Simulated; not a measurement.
Reactions of FH₂O₂Sc (`[OH][Sc]([OH])[F]`).

Gas-phase electronic energies from the program, PBE0-D4/def2-TZVP geometries. CCSD(T)/CBS adds triple-zeta CCSD(T) − MP2 to the extrapolated MP2 energy (def2 sets, frozen cores). Elements past krypton have def2 core potentials. For Ge, Nb, Sc, Sn outer-core shells are correlated without core-valence functions, which leaves a few kJ/mol of doubt a bond. Scalar relativity is left out up to krypton. One conformer a species, not always the lowest. Close contacts that the SMILES don't draw, and that count in the energies: Al···Cl 2.52 Å in `[SiH3][CH](Cl)[AlH][SH]`.

```
                                                                                             reaction  CCSD(T)/CBS(def2) (kcal/mol)
                                 `[OH][Sc]([OH])[F]` + `COB(N)OC` → `[NH2][Sc]([OH])[F]` + `COB(O)OC`                           8.5
             `[OH][Sc]([OH])[F]` + `N[CH2][GeH2][SiH3]` → `[NH2][Sc]([OH])[F]` + `O[CH2][GeH2][SiH3]`                             ?
    `[OH][Sc]([OH])[F]` + `[SiH3][CH](Cl)[AlH][SH]` → `[OH][Sc]([OH])[Cl]` + `F[CH]([SiH3])[AlH][SH]`                          15.5
    `[OH][Sc]([OH])[F]` + `[SiH3]O[SiH](Cl)O[SiH3]` → `[OH][Sc]([OH])[O][SiH3]` + `F[SiH](Cl)O[SiH3]`                           0.6
              `[OH][Sc]([OH])[F]` + `C[Si](F)(F)[SnH3]` → `[CH3][Sc]([OH])[OH]` + `F[Si](F)(F)[SnH3]`                          22.5
`[OH][Sc]([OH])[F]` + `[NH2][Nb](=[O])([OH])[Cl]` → `[NH2][Sc]([OH])[OH]` + `[O]=[Nb]([OH])([F])[Cl]`                             ?
```

(1) Fill in the missing values. (An estimate is asked.)

Largest T1 diagnostic: 0.022, for `[NH2][Nb](=[O])([OH])[Cl]`.

Answers

(1) The calculation gave: `[OH][Sc]([OH])[F]` + `N[CH2][GeH2][SiH3]` → `[NH2][Sc]([OH])[F]` + `O[CH2][GeH2][SiH3]`: +21.8 kcal/mol; `[OH][Sc]([OH])[F]` + `[NH2][Nb](=[O])([OH])[Cl]` → `[NH2][Sc]([OH])[OH]` + `[O]=[Nb]([OH])([F])[Cl]`: +10.2 kcal/mol.

Wall times of runs on species here (6 to 14 atoms): PBE0-D4/def2-TZVP relaxation (18 runs), 11 to 85 s each on 2 to 8 threads, plus one NVIDIA H100 GPU for 3 of the runs; PBE0-D4/def2-TZVP vibrational analysis (13 runs), 46 s to 4 min each on 2 to 8 threads, plus one NVIDIA H100 GPU for one of the runs. They ran on various AMD EPYC, Arm Neoverse and Intel Xeon processors (where recorded). Some hosts and some GPUs were shared, and the program was a development build.
